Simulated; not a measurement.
The gradient vanishes at this geometry of SiH2F (point group Cs).

```xyz
4

Si    -0.2983     0.0000    -0.0079
F     -0.4361     0.0000     1.6449
H     -0.4788     0.0000    -1.6006
H      1.2132     0.0000    -0.0364
```
Charge 0, spin multiplicity 2.

Q: Minimum or saddle, according to PBE-D3(BJ)/def2-TZVP, unrestricted?

A: First-order saddle, 2504i cm⁻¹. Modes (cm⁻¹): 2504i, 597, 714, 1039, 1573, 2084. The lowest imaginary mode moves mainly H3. Stepping along it and relaxing lowers the energy by 41.6 kcal/mol: the bonds are kept, in a shape that is pyramidal, angles summing to 327° (that point against this one: H–Si 1.50 against 1.51/1.60 Å; sorted bond angles differing by up to 61°, perhaps another electronic state), and the point group is then Cs (minimum). The finite-difference Hessian keeps the D3 coordination weights fixed. At the final point <S²> = 0.75. At the first point: An imaginary wavenumber of thousands of cm⁻¹ is too large for a motion of nuclei on one smooth surface; it usually comes from a determinant near an instability or a crossing of states.
